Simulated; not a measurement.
The numbers below are computed, except where a source is named.
Species: Lr I. Configuration: [Rn] 5f14 7s2 7p1.

Level of theory: scalar-relativistic Kohn-Sham, PBEsol, spin-polarised, spherical densities, point nucleus; open shells are filled with parallel spins first (spin-orbit coupling, left out, can overturn this in heavy ions); hard spherical wall at 6 bohr (a radial shooting solver on a logarithmic mesh with Libxc functionals).

Energy parts (eV):
total: -1021527.98
kinetic: 1279872.57
electron-nucleus: -2659161.50
Hartree: 373388.73
exchange-correlation: -15627.78

Orbitals (lengths in bohr, moments of r in powers of bohr):
1s up: occ. 1; eigenvalue (eV) -154302.2; <r^2> 0.0001856
1s down: occ. 1; eigenvalue (eV) -154302.2; <r^2> 0.0001856
2s up: occ. 1; eigenvalue (eV) -30190.48; <r^2> 0.002733
2s down: occ. 1; eigenvalue (eV) -30190.48; <r^2> 0.002733
2p up: occ. 3; eigenvalue (eV) -23823.32; <r^2> 0.002641
2p down: occ. 3; eigenvalue (eV) -23823.31; <r^2> 0.002641
3s up: occ. 1; eigenvalue (eV) -7884.447; <r^2> 0.01761
3s down: occ. 1; eigenvalue (eV) -7884.443; <r^2> 0.01761
3p up: occ. 3; eigenvalue (eV) -6163.702; <r^2> 0.02000
3p down: occ. 3; eigenvalue (eV) -6163.699; <r^2> 0.02000
3d up: occ. 5; eigenvalue (eV) -4946.173; <r^2> 0.01686
3d down: occ. 5; eigenvalue (eV) -4946.170; <r^2> 0.01686
4s up: occ. 1; eigenvalue (eV) -2134.599; <r^2> 0.07947
4s down: occ. 1; eigenvalue (eV) -2134.594; <r^2> 0.07947
4p up: occ. 3; eigenvalue (eV) -1576.520; <r^2> 0.09664
4p down: occ. 3; eigenvalue (eV) -1576.514; <r^2> 0.09664
4d up: occ. 5; eigenvalue (eV) -1112.577; <r^2> 0.1043
4d down: occ. 5; eigenvalue (eV) -1112.570; <r^2> 0.1043
4f up: occ. 7; eigenvalue (eV) -652.4169; <r^2> 0.09726
4f down: occ. 7; eigenvalue (eV) -652.4110; <r^2> 0.09726
5s up: occ. 1; eigenvalue (eV) -499.4631; <r^2> 0.3190
5s down: occ. 1; eigenvalue (eV) -499.4519; <r^2> 0.3190
5p up: occ. 3; eigenvalue (eV) -318.9182; <r^2> 0.4182
5p down: occ. 3; eigenvalue (eV) -318.9084; <r^2> 0.4182
5d up: occ. 5; eigenvalue (eV) -157.6630; <r^2> 0.5598
5d down: occ. 5; eigenvalue (eV) -157.6493; <r^2> 0.5597
5f up: occ. 7; eigenvalue (eV) -11.5026; <r^2> 1.208
5f down: occ. 7; eigenvalue (eV) -11.4701; <r^2> 1.203
6s up: occ. 1; eigenvalue (eV) -70.9517; <r^2> 1.530
6s down: occ. 1; eigenvalue (eV) -70.9039; <r^2> 1.530
6p up: occ. 3; eigenvalue (eV) -29.6604; <r^2> 2.573
6p down: occ. 3; eigenvalue (eV) -29.6074; <r^2> 2.565
6d up: occ. 0; eigenvalue (eV) -0.6268; <r^2> 7.823
6d down: occ. 0; eigenvalue (eV) -0.2214; <r^2> 7.469
6f up: occ. 0; eigenvalue (eV) 11.2928; <r^2> 15.27
6f down: occ. 0; eigenvalue (eV) 12.2059; <r^2> 15.19
7s up: occ. 1; eigenvalue (eV) -4.5298; <r^2> 10.33
7s down: occ. 1; eigenvalue (eV) -3.8860; <r^2> 10.08
7p up: occ. 1; eigenvalue (eV) 1.8947; <r^2> 13.66
7p down: occ. 0; eigenvalue (eV) 2.7814; <r^2> 13.56

The highest occupied level is 7p up at 1.895 eV. The configuration is held as typed, so some empty levels lie below it. The pressure on the wall is 8.76 GPa. Summed over all electrons, <r^2> = 81.66 bohr^2, which gives a Langevin (diamagnetic) susceptibility term of -64.7 x 10^-6 cm^3/mol. The density falls to 0.001 e/bohr^3 at r = 4.92 bohr.

The run behind this took 0.54 s of wall time on one thread (processor not recorded).
